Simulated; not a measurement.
Es II, 98 electrons, occupied as [Rn] 5f10 6d1 7s1 (not the ground configuration).

Method: Dirac Kohn-Sham, PBE, spin-unpolarised, spherical densities, point nucleus; open shells are shared between the two j in proportion to 2j + 1; computed with a radial shooting solver on a logarithmic mesh with Libxc functionals.

Energy parts (eV):
| part | energy |
|---|---|
| total | -925366.15 |
| kinetic | 1191029.14 |
| electron-nucleus | -2441616.65 |
| Hartree | 340191.87 |
| exchange-correlation | -14970.51 |

Orbitals (lengths in bohr, moments of r in powers of bohr; <r^-3> diverges for s and p1/2):
orbital     occ.  eigenvalue (eV)  <r^-3>      <r^2>
1s1/2          2        -138983.9       -  0.0002104
2s1/2          2        -26714.87       -   0.003063
2p1/2          2        -25803.95       -   0.002076
2p3/2          4        -20246.29   46280   0.003234
3s1/2          2        -6905.149       -    0.01990
3p1/2          2        -6494.116       -    0.01775
3p3/2          4        -5188.763   11860    0.02380
3d3/2          4        -4563.490    2126    0.01768
3d5/2          6        -4311.239    1562    0.01926
4s1/2          2        -1840.155       -    0.09092
4p1/2          2        -1651.615       -    0.08993
4p3/2          4        -1298.869    3260     0.1158
4d3/2          4        -1007.038   557.4     0.1130
4d5/2          6        -944.1887   397.3     0.1209
4f5/2          6        -559.7004   102.5     0.1100
4f7/2          8        -542.3571   94.93     0.1137
5s1/2          2        -429.6695       -     0.3735
5p1/2          2        -352.6998       -     0.3993
5p3/2          4        -262.1342   832.2     0.5145
5d3/2          4        -150.8719   121.8     0.6241
5d5/2          6        -137.4287   85.16     0.6714
5f5/2    4.28571         -16.4933   11.76      1.458
5f7/2    5.71429         -14.6069   10.52      1.568
6s1/2          2         -68.4276       -      1.795
6p1/2          2         -45.4308       -      2.236
6p3/2          4         -30.9923   122.8      3.168
6d3/2        0.4          -8.1386   7.270      8.451
6d5/2        0.6          -7.3799   4.629      9.668
7s1/2          1         -10.3363       -      13.00

The highest occupied level is 6d5/2 at -7.380 eV. Summed over all electrons, <r^2> = 72.21 bohr^2, which gives a Langevin (diamagnetic) susceptibility term of -57.2 x 10^-6 cm^3/mol. The density falls to 0.001 e/bohr^3 at r = 4.55 bohr.

Timing: the calculation behind this took 0.33 s of wall time on one thread (processor not recorded).
